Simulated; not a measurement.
Results of a calculation; reference values are marked as such.
Th VIII, 83 electrons, occupied as [Hg] 6p3.

Code: a radial shooting solver on a logarithmic mesh with Libxc functionals. Model: scalar-relativistic Kohn-Sham, r2SCAN, spin-polarised, spherical densities, finite nucleus; open shells are filled with parallel spins first (spin-orbit coupling, left out, can overturn this in heavy ions); meta-GGA in the generalised Kohn-Sham scheme; Fermi nuclear charge, rms radius 5.7848 fm.

Energy parts (eV):
| part | energy |
|---|---|
| total | -719095.51 |
| kinetic | 837381.18 |
| electron-nucleus | -1806149.80 |
| Hartree | 261954.65 |
| exchange-correlation | -12281.54 |

Orbitals (lengths in bohr, moments of r in powers of bohr; <r^-3> diverges for s and p1/2; r(max) is where P^2 peaks):
1s up: occ. 1; eigenvalue (eV) -110116.5; r(max) 0.008451
1s down: occ. 1; eigenvalue (eV) -110116.3; r(max) 0.008451
2s up: occ. 1; eigenvalue (eV) -20520.43; r(max) 0.04994
2s down: occ. 1; eigenvalue (eV) -20520.39; r(max) 0.04994
2p up: occ. 3; eigenvalue (eV) -17193.42; r(max) 0.04242; <r^-3> 43300
2p down: occ. 3; eigenvalue (eV) -17193.29; r(max) 0.04242; <r^-3> 43300
3s up: occ. 1; eigenvalue (eV) -5216.768; r(max) 0.1411
3s down: occ. 1; eigenvalue (eV) -5216.689; r(max) 0.1411
3p up: occ. 3; eigenvalue (eV) -4284.234; r(max) 0.1433; <r^-3> 10440
3p down: occ. 3; eigenvalue (eV) -4284.129; r(max) 0.1433; <r^-3> 10440
3d up: occ. 5; eigenvalue (eV) -3443.436; r(max) 0.1172; <r^-3> 1179
3d down: occ. 5; eigenvalue (eV) -3443.323; r(max) 0.1172; <r^-3> 1179
4s up: occ. 1; eigenvalue (eV) -1378.986; r(max) 0.3149
4s down: occ. 1; eigenvalue (eV) -1378.779; r(max) 0.3149
4p up: occ. 3; eigenvalue (eV) -1072.857; r(max) 0.3352; <r^-3> 2708
4p down: occ. 3; eigenvalue (eV) -1072.651; r(max) 0.3353; <r^-3> 2708
4d up: occ. 5; eigenvalue (eV) -753.0164; r(max) 0.3388; <r^-3> 277.8
4d down: occ. 5; eigenvalue (eV) -752.7814; r(max) 0.3388; <r^-3> 277.9
4f up: occ. 7; eigenvalue (eV) -411.1769; r(max) 0.2969; <r^-3> 61.11
4f down: occ. 7; eigenvalue (eV) -410.9220; r(max) 0.2969; <r^-3> 61.14
5s up: occ. 1; eigenvalue (eV) -365.2062; r(max) 0.6602
5s down: occ. 1; eigenvalue (eV) -364.6421; r(max) 0.6606
5p up: occ. 3; eigenvalue (eV) -271.7314; r(max) 0.7313; <r^-3> 617.8
5p down: occ. 3; eigenvalue (eV) -271.3368; r(max) 0.7321; <r^-3> 615.9
5d up: occ. 5; eigenvalue (eV) -169.4778; r(max) 0.8306; <r^-3> 51.72
5d down: occ. 5; eigenvalue (eV) -168.8529; r(max) 0.8306; <r^-3> 52.12
5f up: occ. 0; eigenvalue (eV) -76.6999; r(max) 1.099; <r^-3> 5.919
5f down: occ. 0; eigenvalue (eV) -74.3092; r(max) 1.072; <r^-3> 6.364
6s up: occ. 1; eigenvalue (eV) -120.5081; r(max) 1.392
6s down: occ. 1; eigenvalue (eV) -116.1917; r(max) 1.374
6p up: occ. 3; eigenvalue (eV) -94.4253; r(max) 1.599; <r^-3> 133.9
6p down: occ. 0; eigenvalue (eV) -89.2722; r(max) 1.588; <r^-3> 138.8
7s up: occ. 0; eigenvalue (eV) -54.5439; r(max) 2.636
7s down: occ. 0; eigenvalue (eV) -50.9944; r(max) 2.624

The highest occupied level is 6p up at -94.425 eV. Summed over all electrons, <r^2> = 34.45 bohr^2, which gives a Langevin (diamagnetic) susceptibility term of -27.3 x 10^-6 cm^3/mol.

Timing: the run behind this needed 0.22 s of wall time on one thread (processor not recorded).
